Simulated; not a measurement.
Molecular dynamics of H$_{6}$N$_{2}$OSi

The input (input.yaml):

```yaml
crystal:
  periodic: [false, false, false]
  atoms:
    - { symbol: Si, position_ang: [-0.154278, 0.264633, -0.25312] }
    - { symbol: H, position_ang: [0.60748, -0.938008, -1.491133] }
    - { symbol: O, position_ang: [-0.561682, 1.028, -1.594892] }
    - { symbol: H, position_ang: [0.16305, -0.163604, -1.902055] }
    - { symbol: "N", position_ang: [1.129006, 0.775581, 0.744417] }
    - { symbol: "N", position_ang: [-1.23834, -0.681808, 0.654584] }
    - { symbol: H, position_ang: [1.418152, 0.324051, 1.612788] }
    - { symbol: H, position_ang: [1.839616, 1.404392, 0.36787] }
    - { symbol: H, position_ang: [-2.097172, -1.041771, 0.238063] }
    - { symbol: H, position_ang: [-1.105833, -0.971467, 1.623479] }
magnetization:
  spin_polarized: true
basis:
  gaussian: { orbitals: def2-SVP }
hamiltonian:
  xc: pbe
  dispersion: d4
md:
  timestep: 0.5
  n_steps: 200
  ensemble: nve
  temperature: 100.0
  initial_velocities: maxwell_boltzmann
  seed: 11588
```

Run as:

```bash
$ dft run input.yaml --threads 2 --pin off --max-ram 3072MiB --backend cpu --events-out ev --progress --plain --runs-dir out
```

It starts at the highest image of a converged band. Of that band: Neighbouring images differ by up to 1.8 eV, so the band resolves the path poorly. A vibrational analysis at the climbing image gives one clearly imaginary mode, 1156i cm⁻¹: a first-order saddle point.

Output, in part (step lines, the closing report, with atoms numbered from 0):

```
md step     0: t =     0.00 fs  T =   100.0 K  F+E_penalty+E_count = -12986.74112842 eV  E_kin = 0.103408 eV  conserved = -12986.63772042 eV  (30 SCF iters)
md step     1: t =     0.50 fs  T =    98.6 K  F+E_penalty+E_count = -12986.73967292 eV  E_kin = 0.101990 eV  conserved = -12986.63768259 eV  (32 SCF iters)
md step     2: t =     1.00 fs  T =    94.8 K  F+E_penalty+E_count = -12986.73559988 eV  E_kin = 0.098018 eV  conserved = -12986.63758144 eV  (34 SCF iters)
md step     3: t =     1.50 fs  T =    90.0 K  F+E_penalty+E_count = -12986.73047696 eV  E_kin = 0.093017 eV  conserved = -12986.63746046 eV  (34 SCF iters)
md step     4: t =     2.00 fs  T =    85.9 K  F+E_penalty+E_count = -12986.72616960 eV  E_kin = 0.088793 eV  conserved = -12986.63737622 eV  (33 SCF iters)
md step     5: t =     2.50 fs  T =    83.8 K  F+E_penalty+E_count = -12986.72397630 eV  E_kin = 0.086608 eV  conserved = -12986.63736795 eV  (33 SCF iters)
md step     6: t =     3.00 fs  T =    83.7 K  F+E_penalty+E_count = -12986.72403356 eV  E_kin = 0.086599 eV  conserved = -12986.63743444 eV  (33 SCF iters)
md step     7: t =     3.50 fs  T =    84.9 K  F+E_penalty+E_count = -12986.72533281 eV  E_kin = 0.087798 eV  conserved = -12986.63753522 eV  (34 SCF iters)
[... lines left out ...]
Total energy: -12987.76899814 eV, -477.2917072555 hartree
Atom 0 at    -0.068250     0.175560    -0.220798 Å, force    -0.338720    -1.772456    -0.122582 eV/Å
Atom 1 at     0.795676    -0.702873    -1.024670 Å, force     0.266599    -1.044882    -0.196255 eV/Å
Atom 2 at    -0.673869     1.053126    -1.524153 Å, force    -4.410811     1.707952     3.964046 eV/Å
Atom 3 at     0.004554     0.845568    -2.061586 Å, force     4.027876    -0.902942    -4.181764 eV/Å
Atom 4 at     1.221946     0.930633     0.647595 Å, force    -0.210557     0.316617     0.590130 eV/Å
Atom 5 at    -1.338350    -0.862851     0.576380 Å, force     0.681879     1.562082     0.494329 eV/Å
Atom 6 at     1.276781     1.921426     0.880958 Å, force    -0.095415     0.046462     0.311171 eV/Å
Atom 7 at     1.913591     0.353840     1.150333 Å, force    -0.274987     0.271842    -0.243368 eV/Å
Atom 8 at    -2.323279    -0.703597     0.319918 Å, force     0.126006     0.053005    -0.508805 eV/Å
Atom 9 at    -1.360068    -0.656662     1.592853 Å, force     0.228129    -0.237679    -0.106903 eV/Å
Dipole moment:     0.115827     0.221883     0.436530 e Å
```

The steps, from the saved trajectory:

| time (fs) | T (K) | potential energy less start (eV) | conserved less start (meV/atom) |
| --- | --- | --- | --- |
| 0.0 | 100 | 0.000 | 0.00 |
| 3.0 | 84 | 0.017 | 0.03 |
| 6.0 | 76 | 0.025 | 0.03 |
| 9.0 | 108 | -0.008 | 0.02 |
| 12.0 | 219 | -0.122 | 0.10 |
| 15.0 | 647 | -0.567 | -0.14 |
| 18.0 | 1030 | -0.963 | -0.13 |
| 21.0 | 984 | -0.914 | 0.06 |
| 24.0 | 1229 | -1.170 | -0.25 |
| 27.0 | 1116 | -1.047 | 0.35 |
| 30.0 | 1057 | -0.989 | 0.04 |
| 33.0 | 1245 | -1.187 | -0.25 |
| 36.0 | 1117 | -1.048 | 0.30 |
| 39.0 | 1199 | -1.136 | 0.06 |
| 42.0 | 1502 | -1.453 | -0.33 |
| 45.0 | 1354 | -1.295 | 0.23 |
| 48.0 | 1356 | -1.298 | -0.01 |
| 51.0 | 1330 | -1.275 | -0.29 |
| 54.0 | 779 | -0.698 | 0.43 |
| 57.0 | 789 | -0.714 | -0.14 |
| 60.0 | 665 | -0.584 | 0.01 |
| 63.0 | 667 | -0.583 | 0.29 |
| 66.0 | 996 | -0.930 | -0.29 |
| 69.0 | 921 | -0.848 | 0.06 |
| 72.0 | 1038 | -0.968 | 0.15 |
| 75.0 | 1234 | -1.176 | -0.29 |
| 78.0 | 1114 | -1.048 | 0.06 |
| 81.0 | 1236 | -1.172 | 0.23 |
| 84.0 | 1361 | -1.307 | -0.30 |
| 87.0 | 1145 | -1.081 | 0.03 |
| 90.0 | 1171 | -1.106 | 0.11 |
| 93.0 | 1140 | -1.078 | -0.23 |
| 96.0 | 1061 | -0.993 | 0.07 |
| 99.0 | 1236 | -1.177 | -0.24 |

All steps were run. The conserved energy stayed within 0.68 meV per atom of its start (net change 0.28 meV per atom), so the integration is sound. The kinetic energy rose, since the run started high on the potential surface and went downhill. A run of 0.1 ps of so small a system gives no equilibrium averages. The orbitals stay closed-shell, which can raise the energy where a bond breaks towards radicals; this wasn't checked here.

Between its relaxed ends the band would form H2–H4 and break Si1–H2, O3–H4. These pairs go: H2–H4 0.98 → 2.02 Å, Si1–H2 1.89 → 1.47 Å, O3–H4 1.43 → 0.89 Å. In the last frame they stand as before the step (other bonds may differ from the relaxed reactants and products). It ends as one piece, H6N2OSi. Pairs count as bonded within 1.25 times the sum of covalent radii (0.12 Å more for H–H).

Last frame:

```xyz
10
Properties=species:S:1:pos:R:3
Si -0.068 0.176 -0.221
H 0.796 -0.703 -1.025
O -0.674 1.053 -1.524
H 0.005 0.846 -2.062
N 1.222 0.931 0.648
N -1.338 -0.863 0.576
H 1.277 1.921 0.881
H 1.914 0.354 1.150
H -2.323 -0.704 0.320
H -1.360 -0.657 1.593
```

Run time: 4.5 min on 2 threads of Intel(R) Xeon(R) Platinum 8488C (Sapphire Rapids), on a shared host, peak memory 0.17 GiB.
